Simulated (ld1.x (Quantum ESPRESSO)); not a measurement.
# Cs (Z = 55) TM semilocal: all-electron and pseudo phase curves

Cs, norm-conserving Troullier–Martins (semilocal form), made with ld1.x (Quantum ESPRESSO) 7.5 (PBE, scalar-relativistic). Core [Kr] 4d10, reference 5s2 5p6 5d0 6s0 6p0 (charge +1). Waves: 5s (bound): rc 2.85 bohr; 5p (bound): rc 2.80 bohr; 5d (bound, empty): rc 2.75 bohr. Local part: the d channel. Core correction: none.

The phase is arctan(r·u′/u) with u = r·R(r), unwrapped; energies in Ry, scanned from -4 to 5 Ry. A pole is an energy at which the radial function vanishes at the test radius. The pseudo phase is shifted by a multiple of π to meet the all-electron one at the reference energy, and phase errors are pseudo minus all-electron; the curves can meet again beyond the range given. Levels narrower than the energy grid can be missing from the lists of poles.

```tsv
channel	radius (bohr)	reference energy (Ry)	poles, all-electron	poles, pseudo	unbroken range about the reference energy with phases within 0.05 rad	phase error 1 Ry above the reference energy (rad)
s	3.12	-2.35	-2.19, 3.03	-2.19, 1.37	below -1.1	-0.029
p	3.12	-1.37	-1.01, 4.20	-1.02, 3.32	below 0.3	-0.011
d	3.12	-0.32	0.82	0.81	below 2.4	-0.003
```

A Bessel basis up to 400 Ry misses an occupied level by 0.69 Ry, so cutoffs and ghosts were not judged.

Phases in the s channel:

| E (Ry) | all-electron | pseudo |
| --- | --- | --- |
| -4.00 | 1.367 | 1.365 |
| -3.76 | 1.353 | 1.351 |
| -3.52 | 1.336 | 1.333 |
| -3.28 | 1.311 | 1.306 |
| -3.04 | 1.270 | 1.264 |
| -2.80 | 1.180 | 1.170 |
| -2.56 | 0.735 | 0.709 |
| -2.32 | -1.383 | -1.384 |
| -2.08 | -1.638 | -1.643 |
| -1.84 | -1.716 | -1.726 |
| -1.60 | -1.763 | -1.781 |
| -1.36 | -1.804 | -1.831 |
| -1.12 | -1.845 | -1.891 |
| -0.88 | -1.894 | -1.974 |
| -0.64 | -1.958 | -2.111 |
| -0.40 | -2.050 | -2.392 |
| -0.16 | -2.197 | -3.058 |
| 0.08 | -2.462 | -3.904 |
| 0.32 | -2.961 | -4.307 |
| 0.56 | -3.616 | -4.486 |
| 0.80 | -4.059 | -4.585 |
| 1.04 | -4.292 | -4.649 |
| 1.28 | -4.423 | -4.697 |
| 1.52 | -4.505 | -4.737 |
| 1.76 | -4.562 | -4.772 |
| 2.00 | -4.604 | -4.806 |
| 2.24 | -4.637 | -4.844 |
| 2.48 | -4.664 | -4.888 |
| 2.72 | -4.687 | -4.945 |
| 2.96 | -4.707 | -5.029 |
| 3.20 | -4.725 | -5.174 |
| 3.44 | -4.743 | -5.484 |
| 3.68 | -4.760 | -6.228 |
| 3.92 | -4.777 | -7.043 |
| 4.16 | -4.794 | -7.396 |
| 4.40 | -4.813 | -7.554 |
| 4.64 | -4.835 | -7.641 |
| 4.88 | -4.860 | -7.696 |

Cost: the calculation behind this took 2.8 s (wall time) on one thread (processor not recorded).
